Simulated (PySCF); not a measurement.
Geometry (Å), X unknown:
```csv
atom,x,y,z
X1,-1.09,-0.10,-2.00
P2,-0.40,-0.03,0.53
C3,0.71,-1.42,0.93
C4,0.53,1.51,0.83
H5,-1.39,-0.06,1.54
H6,0.15,-2.36,0.83
H7,1.13,-1.33,1.94
H8,1.52,-1.41,0.18
H9,1.35,1.53,0.10
H10,-0.13,2.36,0.63
H11,0.93,1.56,1.85
Cl12,1.20,-0.10,-2.65
Cl13,-2.26,1.91,-2.33
Cl14,-2.27,-2.10,-2.34
```

Total charge 0, multiplicity 1, PBE0-D3(BJ)/def2-SVP geometry.

GIAO shieldings of the other atoms, PBE0, x2c-TZVPall-2c with free s on X and pcSseg-1 elsewhere, two-component X2C with screened spin–orbit coupling, gas phase (PySCF).

```csv
atoms,spin-free (ppm),with spin–orbit (ppm)
C3/C4,180.2,181.0
H5,26.88,26.96
H6/H7/H8/H9/H10/H11,29.67,29.66
```

The difference holds spin–orbit coupling.

Question: What is X, and roughly what is its own shielding with spin–orbit coupling?

Answer: X is indium (In); σ = 3899 ppm at X1. The compound is In(PMe2H)Cl3 (C[PH](C)->[In]([Cl])([Cl])[Cl], C2H7Cl3InP).

Run times: of two timed runs behind this (inputs of 14 atoms), the shorter took 1.8 min of wall time and the longer 6.3 min, on one thread of Arm Neoverse V2. The hosts were shared, so the times are rough.
